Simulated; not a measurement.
`BC(=C)BO` + `[F][GaH2]` → `[BH2][GaH2]` + `C=C(F)BO`  (redistribution)

Calculated with an electronic-structure code (gas phase, PBE0-D4/def2-TZVP geometries, no zero-point term in ΔE). CCSD(T)/CBS adds triple-zeta CCSD(T) − MP2 to the extrapolated MP2 energy (def2 sets, frozen cores). Functionals use def2-TZVPP. B3LYP here is the variant with VWN-RPA as its local correlation; programs differ in this. HSE06 is defined as in plane-wave codes. For Ga outer-core shells are correlated without core-valence functions, which leaves a few kJ/mol of doubt a bond. Scalar relativity is left out up to krypton. Each species was taken in one conformer, which may not be the lowest.

```csv
level,ΔE (eV)
B97M-V,2.02
B3LYP-D4,2.02
r2SCAN0-D4,2.03
HSE06-D4,1.95
revPBE,1.86
r2SCAN,1.97
r2SCAN0,2.02
CCSD/def2-SVP,2.11
```

(1) What does CCSD(T)/CBS give? (Estimate.)

Largest T1 diagnostic among the species: 0.014.

Answers

(1) Computed: +2.07 eV. The listed levels differ from it by -0.05, -0.05, -0.04, -0.12, -0.21, -0.10, -0.05, 0.04 eV.

At CCSD(T), def2-SVP lies +0.05 eV from the extrapolated value and def2-TZVPP +0.02 eV. From r2SCAN to r2SCAN0 (25 % exact exchange), in def2-TZVPP and without D4, ΔE moves by +0.05 eV.

CCSD(T)/CBS has its own doubt, a few kJ/mol and more with outer-core shells, so smaller differences from it don't rank the levels.

Wall-clock times of runs on species here (4 to 11 atoms): PBE0-D4/def2-TZVPP single point (4 runs), 1.4 to 3 s each; PBE0-D4/def2-TZVP vibrational analysis (4 runs), 27 s to 2.2 min each. They ran on 2 threads of various Arm Neoverse and Intel Xeon processors (where recorded). Some hosts were shared with other jobs. The program was a development build.
